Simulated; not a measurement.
Born–Oppenheimer molecular dynamics of Cl$_{2}$H$_{7}$NOSi (12 atoms, charge 0, multiplicity 1). It starts from a rough guess of a transition structure, not a stationary point.

Level of theory: UKS BHLYP-D4/STO-3G.

```
ensemble                      : NVE (velocity Verlet)
time step                     : 0.5 fs
steps asked                   : 150
starting velocities drawn for : 300 K
seed                          : 937215
```

Frames 0.5 fs apart, positions in Å.

Velocities at 60.0 fs (Å/ps):

```
Si 0.36 -2.27 1.12
H 15.12 50.75 -23.35
Cl 0.87 0.68 -1.07
Cl 0.92 3.52 0.82
H -7.93 -10.20 -8.70
H 15.36 -10.83 -6.81
O -14.73 0.64 7.39
H 9.77 -43.54 -18.26
N 9.42 -15.91 -6.33
H 14.41 15.82 4.66
H -12.16 60.19 -8.62
H -4.53 64.51 9.15
```

```xyz
12
Properties=species:S:1:pos:R:3 time_fs=60.0 energy_less_start_eV=-0.942 T=1022
Si -1.022 1.173 0.444
H -1.133 -0.611 0.688
Cl -2.093 1.282 -1.336
Cl -1.596 1.550 2.468
H -0.540 2.584 0.267
H 1.112 -0.288 -0.473
O 0.697 0.729 -0.138
H 0.069 -1.939 -0.237
N 1.099 -1.818 -0.446
H 1.470 1.356 -0.399
H 1.424 -2.523 0.229
H 1.198 -2.370 -1.294
12
Properties=species:S:1:pos:R:3 time_fs=60.5 energy_less_start_eV=-0.936 T=1021
Si -1.022 1.172 0.444
H -1.125 -0.580 0.676
Cl -2.093 1.283 -1.336
Cl -1.595 1.552 2.469
H -0.544 2.578 0.264
H 1.117 -0.291 -0.474
O 0.690 0.729 -0.134
H 0.074 -1.960 -0.246
N 1.104 -1.826 -0.449
H 1.475 1.364 -0.395
H 1.420 -2.493 0.226
H 1.196 -2.338 -1.291
12
Properties=species:S:1:pos:R:3 time_fs=61.0 energy_less_start_eV=-0.983 T=1062
Si -1.021 1.171 0.445
H -1.117 -0.540 0.661
Cl -2.093 1.283 -1.337
Cl -1.595 1.554 2.469
H -0.549 2.568 0.261
H 1.117 -0.291 -0.470
O 0.684 0.729 -0.131
H 0.080 -1.979 -0.257
N 1.108 -1.833 -0.452
H 1.474 1.370 -0.390
H 1.420 -2.465 0.228
H 1.195 -2.309 -1.296
12
Properties=species:S:1:pos:R:3 time_fs=61.5 energy_less_start_eV=-1.163 T=1202
Si -1.021 1.169 0.445
H -1.109 -0.490 0.646
Cl -2.092 1.283 -1.337
Cl -1.595 1.556 2.469
H -0.554 2.557 0.260
H 1.111 -0.285 -0.461
O 0.678 0.728 -0.128
H 0.086 -1.996 -0.268
N 1.111 -1.840 -0.454
H 1.467 1.375 -0.383
H 1.427 -2.442 0.237
H 1.197 -2.284 -1.311
12
Properties=species:S:1:pos:R:3 time_fs=62.0 energy_less_start_eV=-1.491 T=1451
Si -1.020 1.167 0.446
H -1.100 -0.432 0.630
Cl -2.092 1.284 -1.338
Cl -1.594 1.558 2.470
H -0.559 2.544 0.260
H 1.100 -0.277 -0.448
O 0.673 0.727 -0.126
H 0.092 -2.010 -0.281
N 1.114 -1.846 -0.457
H 1.454 1.377 -0.374
H 1.440 -2.425 0.252
H 1.201 -2.265 -1.335
12
Properties=species:S:1:pos:R:3 time_fs=62.5 energy_less_start_eV=-1.880 T=1744
Si -1.019 1.165 0.447
H -1.092 -0.366 0.613
Cl -2.092 1.284 -1.339
Cl -1.594 1.559 2.470
H -0.564 2.530 0.261
H 1.084 -0.264 -0.430
O 0.668 0.726 -0.123
H 0.098 -2.023 -0.293
N 1.116 -1.851 -0.460
H 1.434 1.377 -0.362
H 1.460 -2.413 0.274
H 1.209 -2.250 -1.367
12
Properties=species:S:1:pos:R:3 time_fs=63.0 energy_less_start_eV=-2.174 T=1964
Si -1.018 1.163 0.448
H -1.084 -0.296 0.596
Cl -2.092 1.284 -1.340
Cl -1.594 1.561 2.471
H -0.569 2.515 0.264
H 1.063 -0.250 -0.409
O 0.665 0.725 -0.121
H 0.103 -2.034 -0.306
N 1.117 -1.856 -0.462
H 1.410 1.377 -0.349
H 1.485 -2.406 0.300
H 1.220 -2.239 -1.404
12
Properties=species:S:1:pos:R:3 time_fs=63.5 energy_less_start_eV=-2.231 T=2003
Si -1.017 1.161 0.448
H -1.077 -0.225 0.579
Cl -2.092 1.284 -1.341
Cl -1.593 1.563 2.471
H -0.573 2.501 0.267
H 1.038 -0.234 -0.384
O 0.662 0.723 -0.120
H 0.108 -2.043 -0.319
N 1.118 -1.860 -0.464
H 1.383 1.375 -0.336
H 1.515 -2.403 0.328
H 1.233 -2.230 -1.442
12
Properties=species:S:1:pos:R:3 time_fs=64.0 energy_less_start_eV=-1.981 T=1812
Si -1.016 1.159 0.449
H -1.072 -0.157 0.563
Cl -2.092 1.284 -1.342
Cl -1.593 1.564 2.472
H -0.577 2.487 0.272
H 1.011 -0.218 -0.358
O 0.659 0.722 -0.118
H 0.111 -2.052 -0.332
N 1.119 -1.864 -0.467
H 1.355 1.374 -0.322
H 1.548 -2.400 0.353
H 1.249 -2.223 -1.478
12
Properties=species:S:1:pos:R:3 time_fs=64.5 energy_less_start_eV=-1.474 T=1428
Si -1.014 1.157 0.450
H -1.069 -0.098 0.549
Cl -2.093 1.285 -1.343
Cl -1.593 1.566 2.472
H -0.578 2.476 0.277
H 0.984 -0.205 -0.330
O 0.656 0.720 -0.117
H 0.114 -2.061 -0.344
N 1.119 -1.867 -0.470
H 1.327 1.375 -0.308
H 1.581 -2.397 0.373
H 1.268 -2.216 -1.508
12
Properties=species:S:1:pos:R:3 time_fs=65.0 energy_less_start_eV=-0.894 T=992
Si -1.013 1.156 0.450
H -1.069 -0.054 0.538
Cl -2.093 1.285 -1.344
Cl -1.593 1.568 2.473
H -0.579 2.468 0.283
H 0.956 -0.197 -0.303
O 0.653 0.718 -0.115
H 0.114 -2.070 -0.356
N 1.120 -1.871 -0.472
H 1.303 1.380 -0.296
H 1.613 -2.393 0.387
H 1.288 -2.208 -1.531
12
Properties=species:S:1:pos:R:3 time_fs=65.5 energy_less_start_eV=-0.510 T=705
Si -1.011 1.155 0.451
H -1.071 -0.034 0.530
Cl -2.094 1.285 -1.345
Cl -1.593 1.569 2.473
H -0.578 2.462 0.289
H 0.931 -0.196 -0.277
O 0.650 0.716 -0.113
H 0.114 -2.080 -0.367
N 1.121 -1.874 -0.475
H 1.284 1.389 -0.285
H 1.643 -2.387 0.392
H 1.310 -2.201 -1.544
```

Of the whole run (75 fs, mean temperature of the second half 1274 K): The conserved energy stayed within 2.5 meV per atom of its start (net change -0.25 meV per atom), so the integration is sound. The system heated up, since it started high on the potential surface and ran downhill. A run of 0.075 ps of so small a system gives no equilibrium averages. The orbitals stay closed-shell, which can raise the energy where a bond breaks towards radicals; this wasn't checked here. Limits of this set-up: minimal basis.

The run took 10 min on 1 thread of Intel(R) Xeon(R) Platinum 8275CL CPU @ 3.00GHz (Skylake/Cascade Lake), on a shared host, peak memory 0.19 GiB.
